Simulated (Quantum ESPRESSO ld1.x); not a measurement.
The numbers below are computed, except where a source is named.
Fm IV, configuration [Rn] 5f9.5 7s1.5 (fractional occupations, a model configuration). Code: ld1.x of Quantum ESPRESSO 7.5. Model: scalar-relativistic Kohn-Sham, LDA (Slater exchange, VWN5 correlation), spin-unpolarised, spherical densities, point nucleus.

Normalised radial functions P(r) = r R(r), r in bohr:

```
   r/bohr * 5p, o 6p (the largest magnitude, 1.41, reaches the edge; | marks zero, & curves that meet)
  0.00109                             &
 0.001478                             &
 0.002019                             &
 0.002758                             o*
 0.003768                             o*
 0.005107                             |o*
 0.006977                             |o *
 0.009531                             | o *
  0.01292                             | o   *
  0.01765                             |  o    *
  0.02411                             |   o    *
  0.03267                             |  o    *
  0.04464                             | o *
  0.06098                          * o|
  0.08331                  *      o   |
   0.1129                  *      o   |
   0.1543                             o*
   0.2107                             |     o        *
   0.2856                             |    o        *
   0.3902                      *  o   |
    0.533  *                o         |
   0.7224   *                       o |
   0.9869                *            |           o
    1.348                          *  |                  o
    1.842                             *             o
    2.496                             *     o
     3.41                             * o
    4.659                             &
    6.314                             &
    8.626                             &
```

5p: eigenvalue -325.78 eV, 3 radial nodes at r = 0.0534, 0.152, 0.357 bohr, <r> = 0.642 bohr, 90 % of the charge inside 0.911 bohr. 6p: eigenvalue -60.777 eV, 4 radial nodes at r = 0.0532, 0.151, 0.342, 0.756 bohr, <r> = 1.50 bohr, 90 % of the charge inside 2.15 bohr.

Timing: the run behind this took 0.76 s of wall time on one thread (processor not recorded).
